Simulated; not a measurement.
The numbers below are computed, except where a source is named.
Question: Excited configurations of the mendelevium ion Md2+: one electron is placed in a higher orbital outside [Rn] 5f12. The ground configuration is [Rn] 5f13. Level of theory: Dirac Kohn-Sham, BLYP, spin-unpolarised, spherical densities, point nucleus; open shells fill j = l - 1/2 first (a radial shooting solver on a logarithmic mesh with Libxc functionals). Excitation = E - E(ground); binding = E(ion) - E, where the ion is the core of charge +3; n* = 3/sqrt(2 binding) in atomic units, and the quantum defect is n - n*.

| outer orbital | excitation (eV) | binding (eV) | n* | quantum defect | eigenvalue (eV) | <r> (bohr) |
|---|---|---|---|---|---|---|
| 6d3/2 | 6.794 | 19.588 | 2.500 | 3.500 | -15.041 | 2.458 |
| 6f5/2 | 18.534 | 7.848 | 3.950 | 2.050 | -6.095 | 5.693 |
| 7p1/2 | 9.735 | 16.648 | 2.712 | 4.288 | -13.642 | 3.598 |
| 7d3/2 | 17.039 | 9.344 | 3.620 | 3.380 | -7.721 | 5.790 |

Estimate the row for 7f5/2.

Answer: excitation (eV) 21.054; binding (eV) 5.328; n* 4.794; quantum defect 2.206; eigenvalue (eV) -4.342; <r> (bohr) 9.746. The Delta-SCF ionisation energy is 26.382 eV (NIST Atomic Spectra Database: 24.3 eV, semi-empirical). Self-interaction in the functional shifts the binding energies and quantum defects, so they are the method's values and not measured ones. Spin polarisation and multiplet splitting are left out, so open shells lie too high by an amount that depends on their filling.

Beside tabulated values, note that spin-unpolarised runs miss the spin-polarisation part of the exchange energy of open shells.

Cost: 7 timed runs behind this took 0.24 to 0.46 s of wall time each (median 0.26 s), on one thread (processor not recorded).
